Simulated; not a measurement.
The gradient vanishes at this geometry of AlBr3 (point group Cs).

```xyz
4

Al    -0.5321     0.1824     0.6744
Br    -1.8388    -1.4301    -0.2623
Br     0.5202     1.6258    -1.0017
Br     1.8508    -0.3781     0.5896
```
Charge 0, spin multiplicity 3.

### Question
Minimum or saddle, according to PBE0/def2-TZVP, unrestricted?

### Answer
Minimum. Harmonic wavenumbers (cm⁻¹): 63, 87, 151, 220, 305, 419. At this level the state lies 3.35 eV above the end found at multiplicity 1. At this point <S²> = 2.01.
